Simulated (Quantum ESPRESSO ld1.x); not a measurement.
Results of a calculation; reference values are marked as such.
ld1.x (Quantum ESPRESSO 7.5) input

```
 &input
    zed=87.0,
    iswitch=1,
    rel=0,
    dft='SLA-VWN',
    config='[Kr] 4d10 4f14 5s1 5p0 6s0',
    prefix='ld1',
    max_out_wfc=37,
    file_charge='ld1.rho',
 /
```

It prints (banner and zero overlaps left out):

```
     Program LD1 v.7.5 starts

     --------------------------- All-electron run ----------------------------

     atomic number is 87.00
     dft =SLA-VWN   lsd =0 sic =0 latt =0  beta=0.20 tr2=1.0E-14
     Exchange-correlation= SLA-VWN
                           (   1   2   0   0   0   0   0)
     mesh =2009 r(mesh) =  99.29467 a.u. xmin = -7.00 dx = 0.00800
     1 Ry =  13.60569312 eV

     n l     nl                  e(Ry)          e(Ha)          e(eV)
     1 0     1S 1( 2.00)     -6617.4202     -3308.7101    -90034.5884
     2 0     2S 1( 2.00)     -1173.4464      -586.7232    -15965.5518
     2 1     2P 1( 6.00)     -1135.0064      -567.5032    -15442.5481
     3 0     3S 1( 2.00)      -324.5722      -162.2861     -4416.0294
     3 1     3P 1( 6.00)      -305.9577      -152.9788     -4162.7661
     4 0     4S 1( 2.00)      -112.8263       -56.4131     -1535.0798
     4 1     4P 1( 6.00)      -104.3931       -52.1966     -1420.3409
     3 2     3D 1(10.00)      -271.1357      -135.5678     -3688.9885
     4 2     4D 1(10.00)       -88.7163       -44.3581     -1207.0461
     4 3     4F 1(14.00)       -67.1716       -33.5858      -913.9156
     5 0     5S 1( 1.00)       -54.7616       -27.3808      -745.0702
     5 1     5P 1( 0.00)       -51.1958       -25.5979      -696.5545
     6 0     6S 1( 0.00)       -32.7479       -16.3740      -445.5582

     final scf error:  2.9E-15 reached in  19 iterations

     Etot =  -44381.414249 Ry,  -22190.707125 Ha, -603839.902642 eV

     Ekin =   44370.296329 Ry,   22185.148165 Ha,  603688.635629 eV
     Encl = -102323.037283 Ry,  -51161.518642 Ha,-1392175.844690 eV
     Eh   =   14297.365705 Ry,    7148.682852 Ha,  194525.570245 eV
     Exc  =    -726.039000 Ry,    -363.019500 Ha,   -9878.263826 eV

     normalization and overlap integrals

     s(1S/1S) =  1.000000  <r> =   0.0174  <r2> =    0.0004  r(max) =   0.0116
     s(2S/2S) =  1.000000  <r> =   0.0729  <r2> =    0.0062  r(max) =   0.0627
     s(2P/2P) =  1.000000  <r> =   0.0615  <r2> =    0.0046  r(max) =   0.0485
     s(3S/3S) =  1.000000  <r> =   0.1824  <r2> =    0.0379  r(max) =   0.1703
     s(3P/3P) =  1.000000  <r> =   0.1731  <r2> =    0.0346  r(max) =   0.1598
     s(4S/4S) =  1.000000  <r> =   0.3903  <r2> =    0.1711  r(max) =   0.3731
     s(4P/4P) =  1.000000  <r> =   0.3902  <r2> =    0.1722  r(max) =   0.3701
     s(3D/3D) =  1.000000  <r> =   0.1503  <r2> =    0.0263  r(max) =   0.1247
     s(4D/4D) =  1.000000  <r> =   0.3872  <r2> =    0.1718  r(max) =   0.3556
     s(4F/4F) =  1.000000  <r> =   0.3747  <r2> =    0.1631  r(max) =   0.3055
     s(5S/5S) =  1.000000  <r> =   0.7435  <r2> =    0.6143  r(max) =   0.7365
     s(5P/5P) =  1.000000  <r> =   0.7609  <r2> =    0.6455  r(max) =   0.7543
     s(6S/6S) =  1.000000  <r> =   1.2121  <r2> =    1.6325  r(max) =   1.2587

     ------------------------ End of All-electron run ------------------------
```

Run on one thread of a shared host, so times are rough (Intel(R) Xeon(R) Processor @ 2.60GHz): 0.35 s of CPU time, 1.5 s wall, 19 iterations on 2009 mesh points.
